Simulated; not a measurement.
Reactions of CH$_{8}$GeO$_{3}$Si, SMILES `CO[SiH](O)[GeH2][OH]`.

Isolated molecules relaxed with PBE0-D4/def2-TZVP; ΔE leaves out vibrations. CCSD(T)/CBS is the MP2 limit (def2-TZVPP, def2-QZVPP) plus CCSD(T) − MP2 in def2-TZVPP, frozen cores. This one scheme is used for every species, atoms too. Functionals use def2-TZVPP. Open shells (•) are unrestricted, without spin–orbit coupling. Spin–orbit coupling would lower the free atoms: a little for C, O, Si; clearly for Ge. Bonds to Ge are less sure, by a few kJ/mol each and by 10 to 20 or more in all where they break to atoms, as the def2 sets lack core-valence functions. Scalar relativity is left out up to krypton. One conformer a species, not always the lowest.

```
                                                             reaction  CCSD(T)/CBS(def2) (kcal/mol)
                    `CO[SiH](O)[GeH2][OH]` → `C[SiH](O)[O][GeH2][OH]`                             ?
                `CO[SiH](O)[GeH2][OH]` → `[OH][GeH2][OH]` + `CO[SiH]`                          62.4
   `CO[SiH](O)[GeH2][OH]` → `[CH2]` (triplet) + `[OH][GeH2][SiH](O)O`                          91.1
`CO[SiH](O)[GeH2][OH]` + `NC(N)O` → `CNC(N)O` + `[OH][GeH2][SiH](O)O`                          -7.2
                    `CO[SiH](O)[GeH2][OH]` → `[OH][GeH3]` + `CO[Si]O`                          34.2
         `CO[SiH](O)[GeH2][OH]` + H₂O → `[OH][GeH2][SiH](O)O` + CH₃OH                           1.5
                    `CO[SiH](O)[GeH2][OH]` → `[GeH2]` + `CO[SiH](O)O`                             ?
    `CO[SiH](O)[GeH2][OH]` + SiH₄ → `CO[SiH](O)[SiH3]` + `[OH][GeH3]`                           5.3
  `CO[SiH](O)[GeH2][OH]` + `C#CN` → `CO[SiH](N)O` + `C#[C][GeH2][OH]`                         -34.1
                `CO[SiH](O)[GeH2][OH]` → C• + Ge• + 8 H• + 3 O• + Si•                             ?
```

(1) Fill in the missing values. (An estimate is asked.)

Largest T1 diagnostic: 0.015, for `CO[SiH]`.

## Answers

(1) The calculation gave: `CO[SiH](O)[GeH2][OH]` → `C[SiH](O)[O][GeH2][OH]`: -38.9 kcal/mol; `CO[SiH](O)[GeH2][OH]` → `[GeH2]` + `CO[SiH](O)O`: +18.8 kcal/mol; `CO[SiH](O)[GeH2][OH]` → C• + Ge• + 8 H• + 3 O• + Si•: +1201.6 kcal/mol.

Wall-clock times of runs on species here (3 to 14 atoms): PBE0-D4/def2-TZVPP single point (19 runs), 0.2 to 6.5 s each on 2 to 4 threads, plus one NVIDIA H100 GPU for 2 of the runs; CCSD(T)/def2-QZVPP single point (7 runs), 1.4 s to 2.9 min each on 2 to 4 threads; MP2/def2-QZVPP single point (12 runs), 5 to 39 s each on 2 to 4 threads, plus one NVIDIA H100 GPU for 3 of the runs; PBE0-D4/def2-TZVP vibrational analysis (15 runs), 0.8 s to 4.1 min each on 2 to 4 threads. They ran on various AMD EPYC, Arm Neoverse and Intel Xeon processors (where recorded). Some hosts and some GPUs were shared, so the times are rough. The program was a development build.
